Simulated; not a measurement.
A nudged elastic band was laid between two geometries of C2H8AlNO2 (14 atoms, charge 0, multiplicity 1).

Method: RKS B3LYP-D4/STO-3G.

```
movable images  : 9
climbing image  : yes
spring          : 5.0 eV/Å²
optimiser       : quadratic models (default)
start path      : through a guess of the saddle point
force threshold : 0.05 eV/Å
iteration limit : 31
end points      : relaxed
```

Image 0:

```xyz
14
Properties=species:S:1:pos:R:3
C 0.356 -0.326 2.173
Al 0.933 0.519 0.554
C 0.129 -0.152 -1.066
N -0.927 -1.167 -1.176
O -0.536 1.226 -0.361
O 0.572 0.283 -2.348
H 1.010 -1.164 2.454
H -0.662 -0.733 2.101
H 0.357 0.367 3.026
H 2.148 1.383 0.429
H -1.179 -1.511 -0.213
H -1.816 -0.733 -1.557
H -0.204 1.958 -0.999
H -0.194 0.020 -2.986
```

Image 10:

```xyz
14
Properties=species:S:1:pos:R:3
C 0.236 0.038 2.130
Al 0.989 -0.339 0.406
C 0.067 0.561 -1.042
N -0.301 -1.127 -0.746
O -1.186 1.265 -1.006
O 0.550 0.649 -2.378
H 0.289 -0.828 2.804
H -0.823 0.330 2.082
H 0.762 0.857 2.640
H 2.380 -0.841 0.179
H -0.064 -1.718 -1.582
H -1.316 -1.292 -0.525
H -1.293 1.531 -0.023
H -0.302 0.885 -2.910
```

**Question.** What changes between the two ends?

**Answer.** Bonds broken: Al2–O5. Bonds formed: Al2–N4. The height of N4 over the plane of its neighbours goes from 0.41 to -0.38 Å.

**Question.** What energy profile does the band end with?

**Answer.** It converged. The highest image is number 4 of 0 to 10, 1.07 eV above the first end and 1.13 eV above the last; the last end lies 0.06 eV below the first. A vibrational analysis at the climbing image gives one clearly imaginary mode, 73i cm⁻¹: a first-order saddle point. The orbitals stay closed-shell, which can raise the energy where a bond breaks towards radicals; this wasn't checked here. Limits of this set-up: minimal basis.

```csv
image,path coordinate (Å),energy (eV),Al2–O5 (Å),Al2–N4 (Å),height of N4 over the plane of its neighbours (Å)
0,0.00,0.00,1.87,3.05,0.41
1,0.76,0.12,1.86,3.08,0.24
2,1.53,0.15,1.88,3.00,-0.44
3,2.29,0.82,2.23,2.91,-0.47
4,3.05,1.07,2.92,2.86,-0.50
5,3.69,1.05,2.97,2.76,-0.50
6,4.34,0.91,3.01,2.42,-0.49
7,4.98,0.32,3.05,2.05,-0.45
8,5.63,0.03,3.09,1.93,-0.40
9,6.27,-0.04,3.09,1.91,-0.39
10,6.92,-0.06,3.05,1.90,-0.38
```

**Question.** What is the geometry of the highest image?

**Answer.** 
```xyz
14
Properties=species:S:1:pos:R:3
C 0.422 -0.243 2.345
Al 1.087 0.210 0.614
C -0.161 0.202 -0.903
N -1.059 -1.044 -0.797
O -1.174 1.290 -0.883
O 0.581 0.261 -2.176
H 0.950 -1.111 2.763
H -0.647 -0.490 2.330
H 0.560 0.578 3.061
H 2.511 0.628 0.393
H -0.488 -1.816 -1.256
H -1.830 -0.881 -1.515
H -0.588 2.117 -1.071
H -0.178 0.269 -2.877
```

**Question.** What are the harmonic wavenumbers there?

**Answer.** 73i, 30, 115, 129, 188, 244, 298, 368, 387, 414, 493, 521, 644, 714, 819, 827, 910, 937, 1032, 1074, 1177, 1346, 1479, 1497, 1548, 1711, 1716, 1831, 2499, 3285, 3421, 3439, 3466, 3599, 3616, 3668 cm⁻¹.

The band took 23 iterations and about 10 core-minutes.

Run time: 9.8 min on 1 thread of Arm Neoverse V2, on a shared host, peak memory 0.12 GiB.
